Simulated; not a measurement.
Consider the atomization: `C[Si@@H](Cl)S[Si@@H](F)Cl` → C• + 2 Cl• + F• + 5 H• + S• + 2 Si•.

Gas-phase electronic energies from the program, PBE0-D4/def2-TZVP geometries. CCSD(T)/CBS is the MP2 limit (def2-TZVPP, def2-QZVPP) plus CCSD(T) − MP2 in def2-TZVPP, frozen cores. This one scheme is used for every species, atoms too. Functionals use def2-TZVPP. B3LYP here is the variant with VWN-RPA as its local correlation; programs differ in this. Open shells (•) are unrestricted, without spin–orbit coupling. Spin–orbit coupling would lower the free atoms: a little for C, Cl, F, S, Si. One conformer a species, not always the lowest.

`C[Si@@H](Cl)S[Si@@H](F)Cl`:

Cartesian coordinates in Å:
```
C 0.320 1.836 0.483
Si 0.043 0.204 1.307
Cl -1.978 -0.188 1.353
S 1.087 -1.398 0.333
Si -0.148 -1.680 -1.354
F -0.476 -0.284 -2.045
Cl 0.897 -2.821 -2.673
H -0.194 2.626 1.036
H -0.058 1.818 -0.540
H 1.389 2.062 0.457
H 0.545 0.167 2.699
H -1.427 -2.341 -1.057
```

```csv
species,B3LYP-D4 energy (Eh)
`C[Si@@H](Cl)S[Si@@H](F)Cl`,-2039.02180
C•,-37.85948
Cl•,-460.16701
F•,-99.77015
H•,-0.50215
S•,-398.13240
Si•,-289.39209
```

Q: Work out ΔE.

A: ΔE = 5 × (-0.50215) + 2 × (-460.16701) + 2 × (-289.39209) + (-37.85948) + (-99.77015) + (-398.13240) − (-2039.02180) = 1.63082 Eh = +44.38 eV. CCSD(T)/CBS gives +44.90 eV.

Largest T1 diagnostic among the species: 0.012.

In def2-TZVPP, CCSD(T) changes the Hartree–Fock value by +9.90 eV (the triples alone add +0.72 eV) and MP2 changes it by +11.00 eV; breaking electron pairs costs correlation energy, which Hartree–Fock lacks. From PBE to PBE0 (25 % exact exchange), in def2-TZVPP and without D4, ΔE moves by −0.41 eV: exact exchange takes away binding that semilocal exchange gives to molecules.

For atomizations the MP2-based limit and the directly extrapolated one differ by several kJ/mol either way, and by 10 to 25 for some Ge, Se and Sn compounds, so smaller differences from it don't rank the levels.

Wall-clock times of runs on species here (12 atoms): PBE0-D4/def2-TZVPP single point, 2.1 s; B3LYP-D4/def2-TZVPP single point, 2.5 s; MP2/def2-QZVPP single point, 4 s; CCSD(T)/def2-TZVPP single point, 8.5 s; PBE0-D4/def2-TZVP relaxation, 25 s. They ran on one NVIDIA H100 GPU, with 2 threads of AMD EPYC 7R13. The hosts and some GPUs were shared, and the program was a development build.
